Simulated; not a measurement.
One change: `O=C=[N][SnH3]` becomes `O=C=[N][SnH2][Cl]`.

PBE0-D4/def2-TZVP geometries, multiplicity 1. Each molecule was computed in one conformer, which needn't be the lowest.

Elements past krypton have def2 core potentials.

| property | `O=C=[N][SnH3]` |
| --- | --- |
| HOMO–LUMO gap (PBE0/def2-TZVPP) / eV | 7.51 |
| HOMO–LUMO gap (PBE/def2-TZVPP) / eV | 5.35 |
| size of the dipole moment (ωB97M-V/def2-TZVPP) / D | 3.58 |
| LUMO energy (PBE0/def2-TZVPP) / eV | -0.70 |
| size of the dipole moment (PBE/def2-TZVPP) / D | 3.39 |
| size of the dipole moment (B3LYP/def2-TZVPP) / D | 3.57 |

Question: Give the same properties after the change, and the shifts. (Best estimate.)

Answer: Computed: 
```tsv
property	`O=C=[N][SnH2][Cl]`	shift
HOMO–LUMO gap (PBE0/def2-TZVPP) / eV	7.23	-0.28
HOMO–LUMO gap (PBE/def2-TZVPP) / eV	4.93	-0.42
size of the dipole moment (ωB97M-V/def2-TZVPP) / D	3.59	0.01
LUMO energy (PBE0/def2-TZVPP) / eV	-1.32	-0.62
size of the dipole moment (PBE/def2-TZVPP) / D	3.38	-0.01
size of the dipole moment (B3LYP/def2-TZVPP) / D	3.58	0.01
```

With PBE0 the HOMO falls by 0.35 eV and the LUMO falls by 0.62 eV, so the gap narrows by about 0.27 eV. PBE moves the HOMO by -0.34 eV and ωB97M-V by -0.34 eV. Dipoles are sizes alone; their direction can turn.

B3LYP here is the variant with VWN-RPA as its local correlation; programs differ in this.

Positive LUMOs are unbound, so they and the gaps depend on the basis.

Wall-clock times of runs on species here (7 atoms): PBE0-D4/def2-TZVPP single point (2 runs), 1 to 1.3 s each; B97M-V/def2-TZVPP single point (2 runs), 1.8 to 3.9 s each; PBE0-D4/def2-TZVP relaxation (2 runs), 11 to 15 s each; PBE0-D4/def2-TZVP vibrational analysis (2 runs), 39 to 49 s each. They ran on 4 threads of Arm Neoverse V2 (where recorded). Some hosts were shared, so the times are rough. The program was a development build.
